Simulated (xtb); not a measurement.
xtb input:

```bash
xtb mol.xyz --gfn 1 --sp --chrg 0 --uhf 1
```
mol.xyz:
```
17

C      2.18860447     0.46617019    -0.93183302
C      1.49392183     0.01164090     0.30059645
C      0.06685145    -0.41775167     0.32874556
C     -0.84818306     0.38197898    -0.60572319
C     -2.28570366    -0.12527910    -0.60418958
O     -0.43147757    -0.41901522     1.67293971
H      2.20010937    -0.31424086    -1.70774580
H      3.22509325     0.73311039    -0.72669880
H      1.70121399     1.33420734    -1.38686218
H      2.08345641    -0.26577605     1.16675848
H     -0.00089055    -1.47655033     0.03017050
H     -0.81711933     1.43533736    -0.30542762
H     -0.44081305     0.33621317    -1.61923218
H     -2.70733082    -0.09416382     0.40009124
H     -2.91491054     0.47740082    -1.26124204
H     -2.33390866    -1.16015624    -0.95181143
H     -0.23602547     0.44618419     2.05290472
```

Which total energy does the run end on?

-21.13644 Eh (GFN1-xTB).
